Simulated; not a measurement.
Consider the redistribution: `O[PH][SbH2]` + `CC[SiH2]C` → `CC[SiH2]PO` + `[CH3][SbH2]`.

Isolated molecules relaxed with PBE0-D4/def2-TZVP; ΔE leaves out vibrations. CBS: MP2 limit from def2 TZ/QZ plus the TZ coupled-cluster correction, frozen cores. DFT in def2-TZVPP. B3LYP here is the variant with VWN-RPA as its local correlation; programs differ in this. Elements past krypton have def2 core potentials. For Sb outer-core shells are correlated without core-valence functions, which leaves a few kJ/mol of doubt a bond. One conformer a species, not always the lowest.

```json
{"level": "r2SCAN-D4", "ΔE (kcal/mol)": "10.8", "difference from CCSD(T)/CBS": "1.1"}
{"level": "B3LYP-D4", "ΔE (kcal/mol)": "10.7", "difference from CCSD(T)/CBS": "1.0"}
{"level": "ωB97M-V", "ΔE (kcal/mol)": "10.5", "difference from CCSD(T)/CBS": "0.8"}
{"level": "PBE", "ΔE (kcal/mol)": "10.7", "difference from CCSD(T)/CBS": "1.0"}
{"level": "PBE0", "ΔE (kcal/mol)": "10.7", "difference from CCSD(T)/CBS": "1.0"}
{"level": "MP2/def2-TZVPP", "ΔE (kcal/mol)": "9.8", "difference from CCSD(T)/CBS": "0.1"}
{"level": "CCSD(T)/def2-TZVPP", "ΔE (kcal/mol)": "9.0", "difference from CCSD(T)/CBS": "-0.7"}
{"level": "SCS-MP2/def2-QZVPP", "ΔE (kcal/mol)": "9.8", "difference from CCSD(T)/CBS": "0.1"}
{"level": "HF/CBS(def2)", "ΔE (kcal/mol)": "10.5", "difference from CCSD(T)/CBS": "0.8"}
{"level": "CCSD/CBS(def2)", "ΔE (kcal/mol)": "9.8", "difference from CCSD(T)/CBS": "0.1"}
{"level": "CCSD(T)/CBS", "ΔE (kcal/mol)": "9.7", "difference from CCSD(T)/CBS": "0"}
```

Largest T1 diagnostic among the species: 0.014.

CCSD(T)/CBS has its own doubt, a few kJ/mol and more with outer-core shells, so smaller differences from it don't rank the levels.

Wall times of runs on species here (7 to 14 atoms): PBE0-D4/def2-TZVPP single point (4 runs), 1.9 to 13 s each; B97M-V/def2-TZVPP single point (3 runs), 3.4 to 28 s each; B3LYP-D4/def2-TZVPP single point (4 runs), 2.4 to 20 s each; MP2/def2-QZVPP single point (4 runs), 10 to 59 s each; PBE0-D4/def2-TZVP relaxation (4 runs), 7 s to 2 min each; CCSD(T)/def2-TZVPP single point (4 runs), 18 s to 11 min each. They ran on 2 to 4 threads of various Arm Neoverse and Intel Xeon processors (where recorded). Some hosts were shared with other jobs. The program was a development build.
